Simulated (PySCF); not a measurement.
C₂H₅BiF₂, SMILES C[CH2][Bi]([F])[F].

Geometry optimised at PBE0-D3(BJ)/def2-SVP. The structure was generated by enumeration; whether it is a known compound was not checked. The def2 effective core potentials stand for the cores of Bi; spin–orbit coupling is left out. Other conformers were not sampled.

Two levels are set side by side: TDA-PBE/def2-SVPD (PySCF) and TDA-ωB97X/def2-SVPD (PySCF). Vertical, same geometry. The lowest singlet is HOMO→LUMO 99 % with PBE and HOMO→LUMO 97 % with the other functional; states are paired by order. Differences are taken from unrounded values.

```tsv
quantity	TDA-ωB97X
lowest singlet excitation (eV)	4.88
lowest triplet excitation (TDA) (eV)	4.41
```

What does TDA-PBE give, and how far is it from TDA-ωB97X? (The exact figures need the calculation; the answer reports its results.)


```
quantity                              TDA-PBE  TDA-PBE minus TDA-ωB97X
------------------------------------  -------  -----------------------
lowest singlet excitation (eV)           4.31                    -0.57
lowest triplet excitation (TDA) (eV)     3.88                    -0.53
```

Functionals without exact exchange tend to place singlet excitations lower, as here. Differences between two approximate levels are no errors against the true value.

Rough cost on one machine, each run with all the roots and properties that it gave: TDA-ωB97X against TDA-PBE about 4 times.
